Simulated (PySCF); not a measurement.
An unknown is described by computed data only.

Formula: C2H9NO2Si3.

| Quantity | Value |
| --- | --- |
| 1H NMR | chemical shifts (computed TMS as zero) by class: 7.50 (1 H), 7.49 (1 H), 5.48 (1 H), 5.29 (1 H), 5.17 (1 H), 5.16 (1 H), 5.15 (1 H), 3.31 (1 H), 0.51 (1 H) ppm [GIAO PBE0/pcSseg-1] |
| 13C NMR | chemical shifts (computed TMS as zero) by class: 159.2 (1 C), 156.1 (1 C) ppm [GIAO PBE0/pcSseg-1] |
| Polarisability | 105.5 au [B3LYP/def2-SVPD] |
| Triplet | lowest triplet excitation (Tamm–Dancoff): 4.23 eV [TDA B3LYP/def2-SVPD] |
| UV, first state | lowest singlet excitation: 5.47 eV (227 nm, f = 0.005) [TDDFT B3LYP/def2-SVPD] |
| Rotational structure | rotational constants A, B, C: 2.141, 0.857, 0.737 GHz [GFN2-xTB] |
| NMR, other nuclei | isotropic shieldings of nuclei other than C and H, by class: 238 (1 N), 240 (1 O), 284 (1 O), 373 (1 Si), 378 (1 Si), 385 (1 Si) ppm [GIAO PBE0/pcSseg-1] |
| UV, strongest line | among the 8 lowest singlet transitions: S5 at 6.68 eV (186 nm, f = 0.181) [TDDFT B3LYP/def2-SVPD] |

Gas-phase values; electronic properties from PySCF, density fitting. Levels stand in brackets. Geometry: GFN2-xTB, one conformer, isolated molecule. Each NMR value is the plain mean over a class of atoms that symmetry, rotation or inversion makes alike.

Question: Propose a structure and show how it fits.

Answer: Numbering: `[OH:1][SiH2:2][O:3][Si@@H:4]1[CH:5]=[CH:6][SiH2:7][NH:8]1`. Its formula, C2H9NO2Si3, gives 2 degrees of unsaturation: 1 ring and 1 π bond in the structure found. 2 carbons fall into 2 classes; from least to most shielded: alkene CH carbon [C5] (159.2 ppm), alkene CH carbon [C6] (156.1 ppm). Hydrogen classes from least to most shielded: 1 H on an alkene CH carbon, C5 (7.50 ppm), 1 H on an alkene CH carbon, C6 (7.49 ppm), 1 H on an oxygen-bound silicon, Si4 (5.48 ppm), 1 H on an SiH2 silicon, Si7 (5.29 ppm), 1 H on an SiH2 silicon, Si7 (5.17 ppm), 1 H on an oxygen-bound silicon, Si2 (5.16 ppm), 1 H on an oxygen-bound silicon, Si2 (5.15 ppm), 1 H on a silanol oxygen, O1 (3.31 ppm), 1 H on a nitrogen bridging silicon atoms, N8 (0.51 ppm). The other shieldings belong to: 238 ppm, nitrogen bridging silicon atoms [N8]; 240 ppm, siloxane oxygen [O3]; 284 ppm, silanol oxygen [O1]; 373 ppm, oxygen-bound silicon [Si4]; 378 ppm, oxygen-bound silicon [Si2]; 385 ppm, SiH2 silicon [Si7]. S1 is mainly HOMO→LUMO (weight 0.95); the largest Löwdin shares of the orbital it empties are 0.51 on the nitrogen bridging silicon atoms, 0.08 on the SiH2 silicon, 0.06 on an oxygen-bound silicon and 0.05 on an alkene CH carbon, of the orbital it fills 0.33 on an alkene CH carbon, 0.32 on an alkene CH carbon, 0.09 on an oxygen-bound silicon and 0.07 on the SiH2 silicon. The optimised geometry has point group C1 and is an asymmetric top. Structure: `O[SiH2]O[Si@@H]1C=C[SiH2]N1`. Computed isomers that give other values at the same levels: `O[Si@]1(N([SiH3])[SiH3])C=CO1` (13C chemical shifts (computed TMS as zero) by class: 170.7 (1 C), 108.1 (1 C) ppm); `N#CC[SiH2]O[SiH2]O[SiH3]` (13C chemical shifts (computed TMS as zero) by class: 123.0 (1 C), 3.9 (1 C) ppm); `N#C[Si@H]([SiH3])OCO[SiH3]` (13C chemical shifts (computed TMS as zero) by class: 126.5 (1 C), 89.2 (1 C) ppm). The assignments are read from this structure; whether some other isomer fits the data as well wasn't checked. The mirror image fits equally.

Wall-clock times with 17 atoms in the input: PBE0/pcSseg-1 NMR shielding (4 runs), 63 to 85 s each; TDDFT B3LYP/def2-SVPD, 2.2 min. They ran on one thread of Arm Neoverse N1. This isn't a like-for-like benchmark. The hosts were shared with other jobs.
